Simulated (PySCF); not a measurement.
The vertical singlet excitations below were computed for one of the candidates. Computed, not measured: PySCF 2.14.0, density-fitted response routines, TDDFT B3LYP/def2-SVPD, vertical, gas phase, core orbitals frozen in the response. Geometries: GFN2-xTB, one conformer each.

```
state  E (eV)  λ (nm)       f
   S1    8.03   154.4  0.0061
   S2    8.43   147.1   0.011
   S3    8.46   146.5  0.0032
   S4    8.65   143.4  0.0022
   S5    8.70   142.4  0.0063
   S6    8.93   138.8   0.035
   S7    9.13   135.9   0.013
   S8    9.14   135.6  0.0007
```

Task: Which candidate is it? All have the formula C5H7F3O.
A. `C[C@@H]1COC(F)(F)[C@H]1F`
B. `C=CCOC(F)(F)CF`
C. `CO[C@H](C)C(F)=C(F)F`

Result: A. Its S1, at 8.03 eV, is the highest among the candidates; the nearest of the others has S1 at 7.23 eV. S1 is HOMO→LUMO (88%), HOMO→LUMO+1 (9%). Löwdin shares by element: HOMO oxygen 53%, carbon 13% or more, hydrogen 8% or more, fluorine 6% or more (atoms not listed hold the other 19%); LUMO carbon 32% or more, hydrogen 20% or more (atoms not listed hold the other 48%). At the same level the other candidates give, for their lowest levels:
- `C=CCOC(F)(F)CF`: 7.23 eV (f 0.207); 7.42 eV (f 0.050); 7.85 eV (f 0.083); 7.93 eV (f 0.083); 7.99 eV (f 0.091); T1 4.53 eV; HOMO -7.92, LUMO -0.55 eV
- `CO[C@H](C)C(F)=C(F)F`: 6.44 eV (f 0.011); 6.64 eV (f 0.010); 6.92 eV (f 0.010); 7.07 eV (f 0.001); 7.43 eV (f 0.221); T1 4.54 eV; HOMO -7.44, LUMO -0.07 eV
Triplets come from the Tamm–Dancoff approximation.

Without π bonds the low states are Rydberg-like; a valence basis with one diffuse set may place them up to an eV too high.

Time and hardware: 3 timed runs behind this (TDDFT B3LYP/def2-SVPD; inputs of 16 atoms) took 1.7 to 1.9 min of wall time each, on one thread of Arm Neoverse N1 (where recorded). Some hosts were shared with other jobs, which can slow a run.
